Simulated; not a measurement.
A structure relaxed at PBE-D4/def2-SVP, charge 0, singlet:

```xyz
17

C     1.6839    1.1025   -0.5347
C     0.3048   -1.0265    1.7861
C    -1.6932    1.2080    0.1017
Ga    0.0533    0.2316    0.2440
N    -0.2914   -1.2663   -1.3344
H    -1.0874   -1.8770   -1.1070
H     0.5306   -1.8703   -1.4674
H    -0.4949   -0.8211   -2.2392
H     2.0175    1.9402    0.1142
H     1.4943    1.5356   -1.5402
H     2.5420    0.4020   -0.6182
H     0.5331   -0.4567    2.7119
H     1.1519   -1.7277    1.6277
H    -0.6048   -1.6281    1.9975
H    -2.5659    0.5454    0.2852
H    -1.8309    1.6918   -0.8888
H    -1.7430    2.0167    0.8616
```

(1) Give its formula, name or SMILES.

(2) Summarise the bond lengths by kind (pairs closer than 1.2 times the sum of covalent radii, bridged metal pairs left out).

## Answers

(1) Ga(NH3)Me3 (C₃H₁₂GaN).

(2) 3 × C–Ga 2.01 Å; 1 × Ga–N 2.20 Å; 9 × C–H 1.11 Å; 3 × H–N 1.03 Å.

The PBE-D4/def2-SVP relaxation behind this (17 atoms in its input) took 7 s of wall time on 4 threads of Arm Neoverse V2. The command was `dft run in.yaml --threads 4 --pin off --events-out ev --progress --plain --max-ram 4787MiB`. The host was shared with other jobs. The program was a development build.
